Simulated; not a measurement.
Harmonic frequencies (cm⁻¹) at PBE0-D4/def2-TZVP from the program: 185, 252, 398, 424, 444, 453, 571, 680, 795, 848, 1005, 1601, 1964, 1966, 3199.

**Question.** Which molecule is it?
A. `F[C]1=C[O][Al]1[F]`
B. `Cl[C]1=[CH][SnH2]1`
C. `[CH3][Al]1[CH2][Zn]1`
D. `O/C=[CH]\[AlH2]`

**Answer.** B.

Wall times of runs on species here: PBE0-D4/def2-TZVP vibrational analysis (4 runs), 76 s to 2.1 min each. They ran on 2 to 4 threads of various Arm Neoverse and Intel Xeon processors. Shared hosts; development build.
